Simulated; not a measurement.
All-electron atom: No3+ in [Rn] 5f13. All-electron calculation, Dirac Kohn-Sham, BLYP, spin-unpolarised, spherical densities, finite nucleus; open shells fill j = l - 1/2 first; Fermi nuclear charge, rms radius 5.9 fm (estimated from 0.836 A^(1/3) + 0.57 fm). Program: a radial shooting solver on a logarithmic mesh with Libxc functionals.

Normalised radial functions P(r) = r R(r) (large component), r in bohr:

```
   r/bohr * 5f5/2 (the largest magnitude, 1.09, reaches the edge; | marks zero)
 0.001029                             *
 0.001188                             *
 0.001372                             *
 0.001597                             *
 0.001845                             *
  0.00213                             *
  0.00246                             *
 0.002864                             *
 0.003308                             *
  0.00382                             *
 0.004447                             *
 0.005136                             *
 0.005931                             *
 0.006905                             *
 0.007975                             *
  0.00921                             *
  0.01072                             *
  0.01238                             *
   0.0143                             *
  0.01665                             *
  0.01923                             *
   0.0222                             *
  0.02585                             *
  0.02985                             *
  0.03448                             *
  0.04014                             |*
  0.04635                             |*
  0.05353                             | *
  0.06182                             |  *
  0.07197                             |   *
  0.08312                             |    *
  0.09599                             |      *
   0.1117                             |        *
   0.1291                             |          *
    0.149                             |            *
   0.1735                             |             *
   0.2004                             |             *
   0.2314                             |            *
   0.2694                             |         *
   0.3111                             |     *
   0.3593                            *|
   0.4183                     *       |
   0.4831              *              |
   0.5579        *                    |
   0.6495    *                        |
   0.7501  *                          |
   0.8663   *                         |
    1.009     *                       |
    1.165        *                    |
    1.345            *                |
    1.553                *            |
    1.808                    *        |
    2.089                      *      |
    2.412                         *   |
    2.808                          *  |
    3.243                            *|
    3.745                            *|
     4.36                             *
    5.035                             *
```

5f5/2: eigenvalue -37.454 eV, 1 radial node at r = 0.354 bohr, <r> = 0.995 bohr, 90 % of the charge inside 1.58 bohr.

Time and hardware: the calculation behind this took 0.24 s on one thread (processor not recorded).
